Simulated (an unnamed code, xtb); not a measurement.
One start relaxed at several levels (xtb for GFN2-xTB, else the unnamed code in def2-TZVP with def2 ECPs; correlated levels with the program's default frozen cores; the unnamed code runs restricted): SbF2Cl, start shape: pyramidal, angles summing to 284°.

```xyz
4

Sb     0.1713     0.5755     0.5456
F     -0.2216     1.0969    -1.2217
F     -1.4090    -0.4279     0.7591
Cl     1.4593    -1.2444    -0.0831
```
Charge 0, spin multiplicity 1.

MP2 started from a stationary point reached with PBE0/def2-TZVP with def2 ECPs. Bonds are judged by distance (1.2 times the sum of covalent radii, 1.32 for bridging hydrogen, 1.5 where pieces are held stiffly; atoms across a flat four-ring of two O, N, S or halogen bridges, and doubly bridged s-block atoms, are not joined).

```json
[
 {"level": "GFN2-xTB", "first stationary point": "minimum", "lowering from it (kcal/mol)": "0.0", "final structure": "same bonds, pyramidal, angles summing to 272°", "point group": "Cs", "Cl–Sb bonds (Å)": "2.314", "F–Sb bonds (Å)": "1.985", "lowest mode (cm⁻¹)": "121", "rough cost (core-s, shared machine)": "-"},
 {"level": "PBE", "first stationary point": "minimum", "lowering from it (kcal/mol)": "0.0", "final structure": "same bonds, pyramidal, angles summing to 289°", "point group": "Cs", "Cl–Sb bonds (Å)": "2.350", "F–Sb bonds (Å)": "1.924", "lowest mode (cm⁻¹)": "145", "rough cost (core-s, shared machine)": "60"},
 {"level": "PBE0", "first stationary point": "minimum", "lowering from it (kcal/mol)": "0.0", "final structure": "same bonds, pyramidal, angles summing to 287°", "point group": "Cs", "Cl–Sb bonds (Å)": "2.321", "F–Sb bonds (Å)": "1.892", "lowest mode (cm⁻¹)": "157", "rough cost (core-s, shared machine)": "90"},
 {"level": "MP2", "first stationary point": "minimum", "lowering from it (kcal/mol)": "0.0", "final structure": "same bonds, pyramidal, angles summing to 286°", "point group": "Cs", "Cl–Sb bonds (Å)": "2.309", "F–Sb bonds (Å)": "1.888", "lowest mode (cm⁻¹)": "163", "rough cost (core-s, shared machine)": "200 (from a pre-relaxed start)"}
]
```
